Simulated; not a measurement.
Coulomb parameter of the 6d shell of the bohrium ion Bh2+ in the model configuration [Rn] 5f14 6d4 7s1, as a second difference U = [E(n + 0.5) + E(n - 0.5) - 2 E(n)] / (0.5)^2 with all orbitals relaxed. "Bare": the charge of the atom changes with n. "Screened": the 7s shell takes up the change at fixed total charge, which measures U(6d,6d) + U(7s,7s) - 2 U(6d,7s). Calculated with a radial shooting solver on a logarithmic mesh with Libxc functionals: Dirac Kohn-Sham, LDA (Slater exchange, Perdew-Wang correlation), spin-unpolarised, spherical densities, finite nucleus; open shells are shared between the two j in proportion to 2j + 1; Fermi nuclear charge, rms radius 5.97 fm (estimated from 0.836 A^(1/3) + 0.57 fm).

case	configuration	E - E(n) (eV)
start	[Rn] 5f14 6d4 7s1	0.000
bare +0.5	[Rn] 5f14 6d4.5 7s1	-9.717
bare -0.5	[Rn] 5f14 6d3.5 7s1	12.265
screened +0.5	[Rn] 5f14 6d4.5 7s0.5	0.644
screened -0.5	[Rn] 5f14 6d3.5 7s1.5	-0.535

U(bare) = 10.191 eV, U(screened by 7s) = 0.437 eV.

Run times: 5 timed runs behind this took 0.19 to 0.2 s of wall time each (median 0.19 s), on one thread (processor not recorded).
